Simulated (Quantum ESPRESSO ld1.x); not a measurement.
Ra, 88 electrons, occupied as [Rn] 7p2 (not the ground configuration). Method: scalar-relativistic Kohn-Sham, LDA (Slater exchange, Perdew-Wang correlation), spin-polarised, spherical densities, point nucleus; open shells are filled with parallel spins first; computed with ld1.x of Quantum ESPRESSO 7.5.

Radial electron density D(r) = 4 pi r^2 rho(r):

```
   r/bohr * D(r) (the largest magnitude, 170, reaches the edge; | marks zero)
 0.001108 |      *
 0.001311 |       *
 0.001538 |         *
 0.001819 |           *
 0.002152 |              *
 0.002525 |                 *
 0.002987 |                    *
 0.003534 |                        *
  0.00418 |                            *
 0.004906 |                               *
 0.005803 |                                   *
 0.006865 |                                      *
 0.008056 |                                       *
  0.00953 |                                        *
  0.01127 |                                       *
  0.01334 |                                     *
  0.01565 |                                    *
  0.01851 |                                   *
   0.0219 |                                    *
   0.0257 |                                       *
   0.0304 |                                             *
  0.03596 |                                                   *
  0.04254 |                                                      *
  0.04992 |                                                     *
  0.05905 |                                                 *
  0.06985 |                                            *
  0.08198 |                                           *
  0.09697 |                                              *
   0.1147 |                                                   *
   0.1357 |                                                   *
   0.1592 |                                            *
   0.1884 |                                  *
   0.2228 |                              *
   0.2615 |                                 *
   0.3093 |                                    *
   0.3659 |                                 *
   0.4329 |                        *
    0.508 |                *
   0.6009 |           *
   0.7108 |          *
   0.8342 |         *
   0.9868 |      *
    1.167 |    *
    1.381 |  *
     1.62 |  *
    1.917 | *
    2.267 |*
    2.661 |*
    3.148 *
    3.724 *
    4.405 *
    5.169 *
    6.114 *
    7.233 *
    8.488 *
    10.04 *
    11.88 *
    14.05 *
    16.49 *
```

D(r) has 5 maxima, at r = 0.00930, 0.0450, 0.125, 0.314, 5.17 bohr, and minima at 0.0185, 0.0800, 0.225, 4.40 bohr, inside which lie 1.85, 10.93, 30.16, 86.34 electrons.

Timing: the run behind this needed 1.7 s (wall time) on one thread (processor not recorded).
